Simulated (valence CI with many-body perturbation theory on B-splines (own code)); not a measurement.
## Rg XCVII: electric-dipole lines

Computed by relativistic CI+MBPT: five valence electrons over a frozen Dirac-Fock core [Ne], a basis of 11 s, 11 p, 10 d, 8 f, 5 g, 2 h functions for each j, with the one-electron correlation potential Σ1 (screened to all orders), the two-electron term Σ2, the three-electron term Σ3, Breit, model QED; selected single and double excitations, second order for the rest, scaled by the run's own slope (own B-spline code, finite nucleus).

No measured spectrum was set against this ion. As an estimate, large intervals hold to a few tenths of a per cent, small ones and those within an open d or f shell to about a per cent. Among the levels kept, up to 3900 cm⁻¹ of a level comes from second order outside the variational space, and about a tenth of that is noise between levels of different J, which matters for small intervals. The start configuration was taken from a lighter ion of the sequence.

Lines 51 to 100 of 560 in falling wavelength, among levels below 7203.7 eV, chosen from the strongest by gf and those to the six lowest levels. Wavelengths and rates use the calculated energies. Electric multipoles are in the length gauge, E1 and E2 with the static RPA response of the core. Weak lines are less certain than strong ones. Lines between different terms over intervals too small for the method are left out, as are lines whose strength nearly cancels. Where a level lies close to another of its J and parity, the split of strength between their lines is uncertain. The highest levels of a list are the least certain.

Levels are named by their leading jj configuration (3d3/2^4 stands for four electrons in 3d with j = 3/2), which in mixed levels can hold well under half, so a name can repeat and another be missing. Letters in brackets count levels of one name in rising energy.

```
λ vac (nm)                               Upper                               Lower   A (s⁻¹)  S (a.u.)
     2.794  (3s^2 3p1/2 3p3/2 3d3/2) J=5/2 [b]          (3s^2 3p1/2 3p3/2^2) J=5/2  9.19e+09  5.94e-04
     2.751  (3s^2 3p1/2 3p3/2 3d3/2) J=3/2 [c]          (3s^2 3p1/2 3p3/2^2) J=1/2  4.57e+09  1.88e-04
     2.697  (3s^2 3p1/2 3p3/2 3d3/2) J=5/2 [b]          (3s^2 3p1/2 3p3/2^2) J=3/2  2.86e+09  1.66e-04
     2.592  (3s^2 3p1/2 3p3/2 3d3/2) J=3/2 [c]          (3s^2 3p1/2 3p3/2^2) J=5/2  1.78e+10  6.11e-04
     2.551  (3s^2 3p1/2 3p3/2 3d3/2) J=1/2 [c]          (3s^2 3p1/2 3p3/2^2) J=3/2  2.35e+10  3.85e-04
     2.508  (3s^2 3p1/2 3p3/2 3d3/2) J=3/2 [c]          (3s^2 3p1/2 3p3/2^2) J=3/2  1.99e+09  6.19e-05
     1.493          (3s 3p1/2^2 3d5/2^2) J=7/2  (3s^2 3p1/2 3d3/2 3d5/2) J=5/2 [c]  7.17e+11  9.42e-03
     1.401  (3s^2 3p1/2 3p3/2 3d5/2) J=3/2 [a]          (3s^2 3p1/2 3p3/2^2) J=1/2  1.54e+10  8.33e-05
     1.395          (3s 3p1/2^2 3d5/2^2) J=9/2  (3s^2 3p1/2 3d3/2 3d5/2) J=7/2 [a]  2.85e+11  3.81e-03
     1.394  (3s^2 3p1/2 3p3/2 3d5/2) J=7/2 [a]          (3s^2 3p1/2 3p3/2^2) J=5/2  8.25e+09  8.83e-05
     1.386  (3s 3p1/2^2 3d3/2 3d5/2) J=7/2 [b]  (3s 3p1/2^2 3p3/2 3d3/2) J=5/2 [b]  1.50e+12  1.58e-02
     1.370          (3s^2 3p3/2^2 3d5/2) J=1/2                (3s^2 3p3/2^3) J=3/2  1.39e+12  3.53e-03
     1.370          (3s 3p1/2^2 3d5/2^2) J=5/2  (3s 3p1/2^2 3p3/2 3d5/2) J=3/2 [b]  9.13e+11  6.95e-03
     1.368          (3s 3p1/2^2 3d5/2^2) J=9/2  (3s 3p1/2^2 3p3/2 3d5/2) J=7/2 [b]  5.84e+11  7.39e-03
     1.366          (3s^2 3p1/2 3d5/2^2) J=3/2      (3s^2 3p1/2 3p3/2 3d5/2) J=1/2  1.45e+12  7.32e-03
     1.358  (3s^2 3p1/2 3p3/2 3d5/2) J=3/2 [a]          (3s^2 3p1/2 3p3/2^2) J=5/2  2.18e+11  1.08e-03
     1.357  (3s^2 3p3/2 3d3/2 3d5/2) J=3/2 [a]          (3s^2 3p3/2^2 3d3/2) J=1/2  8.48e+11  4.18e-03
     1.357          (3s 3p1/2^2 3d5/2^2) J=7/2  (3s^2 3p1/2 3d3/2 3d5/2) J=5/2 [b]  1.94e+12  1.91e-02
     1.356          (3s^2 3p1/2 3d5/2^2) J=9/2  (3s^2 3p1/2 3p3/2 3d5/2) J=7/2 [b]  4.27e+12  5.26e-02
     1.356          (3s^2 3p1/2 3d5/2^2) J=7/2  (3s^2 3p1/2 3p3/2 3d5/2) J=5/2 [b]  4.38e+12  4.31e-02
     1.356          (3s^2 3p1/2 3d5/2^2) J=5/2  (3s^2 3p1/2 3p3/2 3d5/2) J=3/2 [b]  1.69e+12  1.24e-02
     1.352  (3s^2 3p3/2 3d3/2 3d5/2) J=9/2 [a]          (3s^2 3p3/2^2 3d3/2) J=7/2  6.13e+11  7.47e-03
     1.349  (3s^2 3p1/2 3p3/2 3d5/2) J=5/2 [a]          (3s^2 3p1/2 3p3/2^2) J=5/2  1.44e+12  1.05e-02
     1.345  (3s^2 3p1/2 3d3/2 3d5/2) J=7/2 [a]      (3s^2 3p1/2 3p3/2 3d3/2) J=7/2  6.53e+11  6.28e-03
     1.345  (3s^2 3p3/2 3d3/2 3d5/2) J=3/2 [a]      (3s^2 3p3/2^2 3d3/2) J=3/2 [a]  8.32e+11  3.99e-03
     1.343  (3s 3p1/2^2 3p3/2 3d5/2) J=3/2 [a]  (3s^2 3p1/2 3p3/2 3d3/2) J=3/2 [a]  8.94e+11  4.28e-03
     1.343  (3s 3p1/2 3p3/2^2 3d5/2) J=3/2 [b]            (3s 3p1/2 3p3/2^3) J=5/2  1.52e+12  7.25e-03
     1.342  (3s^2 3p1/2 3d3/2 3d5/2) J=5/2 [c]  (3s^2 3p1/2 3p3/2 3d3/2) J=3/2 [c]  2.99e+12  2.14e-02
     1.340          (3s 3p1/2^2 3d5/2^2) J=9/2  (3s 3p1/2^2 3p3/2 3d5/2) J=7/2 [a]  3.16e+12  3.75e-02
     1.337          (3s 3p1/2^2 3d5/2^2) J=3/2  (3s 3p1/2^2 3p3/2 3d5/2) J=3/2 [b]  7.98e+11  3.77e-03
     1.337  (3s 3p1/2^2 3d3/2 3d5/2) J=3/2 [b]  (3s 3p1/2^2 3p3/2 3d3/2) J=1/2 [b]  8.29e+11  3.91e-03
     1.335  (3s^2 3p1/2 3p3/2 3d5/2) J=3/2 [a]          (3s^2 3p1/2 3p3/2^2) J=3/2  1.94e+12  9.13e-03
     1.334          (3s 3p1/2^2 3d5/2^2) J=3/2      (3s 3p1/2^2 3p3/2 3d5/2) J=1/2  1.21e+12  5.65e-03
     1.333          (3s 3p1/2^2 3d5/2^2) J=7/2  (3s^2 3p1/2 3d3/2 3d5/2) J=5/2 [a]  1.22e+12  1.14e-02
     1.333  (3s^2 3p3/2 3d3/2 3d5/2) J=5/2 [a]          (3s^2 3p3/2^2 3d3/2) J=5/2  1.46e+12  1.03e-02
     1.333          (3s^2 3p1/2 3d5/2^2) J=5/2  (3s^2 3p1/2 3p3/2 3d5/2) J=7/2 [b]  8.42e+11  5.90e-03
     1.332  (3s 3p1/2 3p3/2^2 3d5/2) J=3/2 [c]            (3s 3p1/2 3p3/2^3) J=1/2  9.05e+11  4.23e-03
     1.327  (3s 3p1/2^2 3d3/2 3d5/2) J=5/2 [b]  (3s 3p1/2^2 3p3/2 3d3/2) J=3/2 [b]  1.41e+12  9.75e-03
     1.327  (3s^2 3p3/2 3d3/2 3d5/2) J=3/2 [b]      (3s^2 3p3/2^2 3d3/2) J=3/2 [b]  2.25e+12  1.04e-02
     1.326  (3s 3p1/2 3p3/2^2 3d5/2) J=1/2 [c]        (3s 3p1/2 3p3/2^3) J=3/2 [b]  1.72e+12  3.97e-03
     1.326  (3s^2 3p1/2 3p3/2 3d5/2) J=5/2 [a]          (3s^2 3p1/2 3p3/2^2) J=3/2  6.58e+11  4.55e-03
     1.325      (3s 3p1/2^2 3p3/2 3d5/2) J=5/2          (3s 3p1/2^2 3p3/2^2) J=5/2  2.08e+12  1.43e-02
     1.325  (3s^2 3p3/2 3d3/2 3d5/2) J=7/2 [b]          (3s^2 3p3/2^2 3d3/2) J=7/2  2.16e+12  1.99e-02
     1.324  (3s 3p1/2 3p3/2^2 3d5/2) J=5/2 [a]        (3s 3p1/2 3p3/2^3) J=3/2 [a]  5.62e+11  3.86e-03
     1.323  (3s^2 3p1/2 3d3/2 3d5/2) J=5/2 [a]  (3s^2 3p1/2 3p3/2 3d3/2) J=5/2 [a]  7.91e+11  5.42e-03
     1.323          (3s^2 3p1/2^2 3d5/2) J=5/2          (3s^2 3p1/2^2 3p3/2) J=3/2  3.07e+12  2.11e-02
     1.322      (3s 3p1/2^2 3d3/2 3d5/2) J=1/2  (3s 3p1/2^2 3p3/2 3d3/2) J=1/2 [b]  1.97e+12  4.50e-03
     1.322  (3s^2 3p1/2 3p3/2 3d5/2) J=3/2 [b]          (3s^2 3p1/2 3p3/2^2) J=1/2  2.99e+12  1.36e-02
     1.321  (3s^2 3p1/2 3d3/2 3d5/2) J=3/2 [b]  (3s^2 3p1/2 3p3/2 3d3/2) J=3/2 [c]  7.52e+11  3.43e-03
     1.321  (3s 3p1/2^2 3p3/2 3d5/2) J=3/2 [b]  (3s^2 3p1/2 3p3/2 3d3/2) J=1/2 [b]  1.21e+12  5.51e-03
```

Cost: the run behind this needed 2.6 min of wall time on one thread of Arm Neoverse V2. The host was shared with other jobs, which can slow a run.
